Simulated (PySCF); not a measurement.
This PySCF input asks for the NMR shieldings of `C#CCBB(N)[AsH2]`, C3H8AsB2N; the geometry comes from GFN2-xTB.

```python
import basis_set_exchange as bse
import numpy as np
from pyscf import gto, dft
from pyscf.prop import nmr

atoms = """
C     2.030735    1.535572   -0.392681
C     1.765275    0.390723   -0.161166
C     1.410799   -0.980706    0.129158
B    -0.146985   -1.321375    0.005877
B    -1.246779   -0.185254   -0.293202
N    -1.865258    0.354199   -1.405481
As   -1.762781    0.657650    1.539252
H     2.283793    2.533251   -0.595002
H     1.776723   -1.225958    1.132791
H     1.960107   -1.634753   -0.558361
H    -0.425415   -2.416415    0.352366
H    -1.673941    0.063002   -2.351046
H    -2.538420    1.106876   -1.373314
H    -0.519281    1.502920    1.566772
H    -1.052987   -0.371741    2.382125
"""
names = dict.fromkeys(["C", "B", "N", "As", "H"], "pcSseg-1")
basis = {el: gto.basis.parse(bse.get_basis(n, elements=[el], fmt="nwchem")) for el, n in names.items()}
mol = gto.M(atom=atoms, basis=basis, charge=0, verbose=0)
mf = dft.RKS(mol, xc="PBE0")
mf.grids.level = 2
mf.grids.alignment = dft.numint.BLKSIZE   # the property module wants whole blocks of grid points
mf.conv_tol = 1e-9
mf.kernel()

calc = nmr.RKS(mf)   # GIAO
C = mf.mo_coeff
Co = C[:, mf.mo_occ > 0]
resp = mf.gen_response(singlet=True, hermi=2)
def vind(x):   # induced exchange potential for any number of trial vectors
    d = np.einsum("pi,xij,qj->xpq", C, 2 * x.reshape(-1, C.shape[1], Co.shape[1]), Co, optimize=True)
    return np.einsum("xpq,pi,qj->xij", resp(d - d.transpose(0, 2, 1)), C, Co, optimize=True).ravel()
mo1, _ = nmr.rhf.solve_mo1(calc, with_cphf=vind)
sigma = calc.kernel(mo1)
for i, s in enumerate(sigma):   # ppm
    w = np.linalg.eigvalsh((s + s.T) / 2)
    print("%2d %-2s iso %8.1f  s11 %8.1f  s22 %8.1f  s33 %8.1f" % (i, mol.atom_pure_symbol(i), w.mean(), *w))
```

Question: Give the expected output.

Answer: 
```
 0 C  iso    114.6  s11     41.7  s22     49.2  s33    252.9
 1 C  iso     94.9  s11    -12.0  s22      5.3  s33    291.4
 2 C  iso    168.5  s11    153.4  s22    172.5  s33    179.7
 3 B  iso     25.2  s11    -58.7  s22      0.5  s33    133.6
 4 B  iso     43.8  s11     -7.5  s22     28.7  s33    110.1
 5 N  iso    144.7  s11     51.7  s22    167.7  s33    214.6
 6 As iso   1993.5  s11   1790.6  s22   2005.1  s33   2184.8
 7 H  iso     30.4  s11     24.8  s22     25.9  s33     40.5
 8 H  iso     28.9  s11     25.2  s22     27.0  s33     34.6
 9 H  iso     29.5  s11     23.7  s22     28.5  s33     36.2
10 H  iso     23.9  s11     17.1  s22     25.5  s33     29.1
11 H  iso     26.7  s11     21.5  s22     23.9  s33     34.8
12 H  iso     26.7  s11     21.6  s22     25.0  s33     33.5
13 H  iso     29.6  s11     21.7  s22     24.1  s33     42.9
14 H  iso     29.9  s11     23.4  s22     25.5  s33     40.9
```

These numbers come from an equivalent density-fitted implementation of the same equations, which agrees with the script to about 0.01 ppm for H and up to a few tenths of a ppm for heavy atoms, so last digits may differ.

Relativistic effects, spin–orbit coupling among them, are left out; they matter for As and for the light atoms bonded to it.

Size and cost of the density-fitted run: 183 basis functions, 51 s wall time on 1 thread of an Arm Neoverse N1, shared host; peak memory 0.97 GiB.
